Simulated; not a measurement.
`O[SiH2]I` + `CC(=S)CF` → `FC[SiH2]I` + `CC(O)=S`  (formal exchange of groups at the Si–O bond)

Program: an electronic-structure code. Geometries: PBE0-D4/def2-TZVP. ΔE: electronic, gas phase. CCSD(T)/CBS is the MP2 limit (def2-TZVPP, def2-QZVPP) plus CCSD(T) − MP2 in def2-TZVPP, frozen cores. Functionals use def2-TZVPP. B3LYP here is the variant with VWN-RPA as its local correlation; programs differ in this. Elements past krypton have def2 core potentials. For I outer-core shells are correlated without core-valence functions, which leaves a few kJ/mol of doubt a bond. Each species was taken in one conformer, which may not be the lowest.

| level | ΔE (kJ/mol) | difference from CCSD(T)/CBS |
| --- | --- | --- |
| PBE-D4 | 76.1 | -25.1 |
| r2SCAN-D4 | 87.7 | -13.5 |
| B3LYP-D4 | 90.1 | -11.1 |
| ωB97X-V | 89.1 | -12.1 |
| ωB97M-V | 92.0 | -9.2 |
| B2PLYP | 95.6 | -5.6 |
| PBE | 75.7 | -25.5 |
| r2SCAN | 87.5 | -13.7 |
| B3LYP | 89.5 | -11.7 |
| HF/def2-TZVPP | 103.7 | 2.5 |
| CCSD/def2-TZVPP | 101.4 | 0.2 |
| CCSD(T)/def2-TZVPP | 99.3 | -1.9 |
| HF/def2-QZVPP | 104.8 | 3.6 |
| SCS-MP2/def2-QZVPP | 105.7 | 4.5 |
| HF/CBS(def2) | 104.9 | 3.7 |
| CCSD/CBS(def2) | 103.3 | 2.1 |
| CCSD(T)/CBS | 101.2 | 0 |

Largest T1 diagnostic among the species: 0.017.

From PBE to PBE0 (25 % exact exchange), in def2-TZVPP and without D4, ΔE moves by +7.5 kJ/mol.

CCSD(T)/CBS has its own doubt, a few kJ/mol and more with outer-core shells, so smaller differences from it don't rank the levels.

Wall times of runs on species here (6 to 10 atoms): PBE-D4/def2-TZVPP single point (4 runs), 1.9 to 12 s each; r2SCAN-D4/def2-TZVPP single point (4 runs), 3.8 to 20 s each; MP2/def2-QZVPP single point (4 runs), 14 to 21 s each; PBE0-D4/def2-TZVP vibrational analysis (3 runs), 98 s to 2.3 min each. They ran on 2 to 4 threads of various AMD EPYC and Arm Neoverse processors (where recorded). Some hosts were shared, so the times are rough. The program was a development build.
